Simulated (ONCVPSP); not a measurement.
## What one change does to a pseudopotential (Pu, ONCV)

- Element: plutonium (Pu)
- Generator: ONCVPSP 4.0.1
- Type: optimised norm-conserving Vanderbilt (ONCV)
- Functional: PBEsol
- Relativity: fully relativistic
- Frozen core: [Xe] 4f14 5d10
- Valence charge: 16
- Reference configuration: 5f6 6s2 6p6 7s1 (charge +1)
- Partial waves: 6s+7s: rc 2.65 bohr, ncon 4, nbas 8, qcut 5.4 1/bohr, 2 projectors; 6p: rc 2.55 bohr, ncon 4, nbas 7, qcut 5.7 1/bohr, 2 projectors, debl 1.2 Ha; d scattering state at 0.05 Ha: rc 2.25 bohr, ncon 5, nbas 9, qcut 4.1 1/bohr, 3 projectors, debl 3.8 Ha; 5f: rc 1.80 bohr, ncon 4, nbas 9, qcut 7.7 1/bohr, 1 projector
- Local potential: polynomial inside 1.25 bohr (lpopt 5, dvloc0 -1 Ha)
- Core correction: Teter function, fcfact 4, rcfact 1.2

Open shells are filled in proportion to 2j + 1.

Change: core correction Teter function, fcfact 4, rcfact 1.92.

Cutoffs: the cutoffs (Ha) at which the residual kinetic energy of the hardest occupied pseudo-wave falls to 1 and 0.1 mHa per electron; they do not see the model core or the augmentation charge, which bear on the density cutoff. Errors are all-electron minus pseudo energies relative to the spin-unpolarised reference configuration.

Problem. Predict the effect on cutoff, ghosts and configuration errors.

Solution. The potential gets neither clearly harder nor softer (30 Ha and 96 Ha → 30 Ha and 96 Ha); both files keep a bound ghost (p, s); of the 4 tests that both files solve, the error grows in 3 and shrinks in 1 by more than 15 % and 0.3 meV (median size 27.0 → 32.9 meV). A model core, the more so a compact one, raises the density cutoff, which this test does not measure.

```csv
quantity,base,changed
"cutoff, loose",30 Ha,30 Ha
"cutoff, tight",96 Ha,96 Ha
bound ghosts,"s, p3/2","s, p3/2"
GHOST(+) flags under 300 eV,"p1/2 at 22.2 eV, d5/2 at 251.3 eV, d3/2 at 263.8 eV","p1/2 at 22.2 eV, d5/2 at 251.3 eV, d3/2 at 263.8 eV"
"error for 5f6 6s2 6p6 7s2, meV [ΔE -6.38 eV]",-2.0,-8.3
"error for 5f6 6s2 6p6 7s0, meV [ΔE 11.66 eV]",+0.4,-27
"error for 5f5 6s2 6p6 7s0, meV [ΔE 33.12 eV]",+52,-73
"error for 5f5 6s2 6p6 6d1 7s1, meV [ΔE 2.23 eV]",+59,+38
s: phases at 2.70 bohr within 0.05 rad from the reference energy up to (Ha; the scan ends near 5),2.9,2.9
p3/2: phases at 2.59 bohr within 0.05 rad from the reference energy up to (Ha; the scan ends near 5),to the end of the scan,to the end of the scan
p1/2: phases at 2.59 bohr within 0.05 rad from the reference energy up to (Ha; the scan ends near 5),n/a,n/a
d5/2: phases at 2.28 bohr within 0.05 rad from the reference energy up to (Ha; the scan ends near 5),to the end of the scan,to the end of the scan
d3/2: phases at 2.28 bohr within 0.05 rad from the reference energy up to (Ha; the scan ends near 5),to the end of the scan,to the end of the scan
f7/2: phases at 1.83 bohr within 0.05 rad from the reference energy up to (Ha; the scan ends near 5),1.3,1.3
f5/2: phases at 1.83 bohr within 0.05 rad from the reference energy up to (Ha; the scan ends near 5),1.2,1.2
"rms error of d²Exc/dni dnj with the model core, mHa",4.61,2.17
```

 A true bound ghost makes a file unfit for plane-wave use even where its test errors are small: the radial tests pick states by their node count and pass the ghost by.

The phases are scanned on a grid, which can step over a narrow ghost, so a range of agreement may be shorter than given.

Cost: two timed runs behind this took 17 s of wall time each, on one thread (processor not recorded).
